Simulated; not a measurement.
Zn(CN)2 (ZnC₂N₂). Total charge 0; singlet. Geometry relaxed at PBE0-D4/def2-SVP.

| atom | x (Å) | y (Å) | z (Å) |
| --- | --- | --- | --- |
| Zn1 | 0.0025 | -0.0028 | -0.0006 |
| C2 | -0.2848 | -0.6528 | 1.7508 |
| N3 | -0.4613 | -1.0463 | 2.8286 |
| C4 | 0.2863 | 0.6495 | -1.7518 |
| N5 | 0.4573 | 1.0524 | -2.8270 |

(1) Estimate the harmonic wavenumbers at RKS PBE0-D4/def2-SVP (unscaled). Is this a minimum?

Results:

(1) 79, 79, 244, 244, 316, 316, 413, 552, 2342, 2345 cm⁻¹. Yes, no mode is imaginary beyond noise. Zero-point energy 41.4 kJ/mol. Hardware: 4 threads of Arm Neoverse V1 on a shared host. Wall time 21 s.
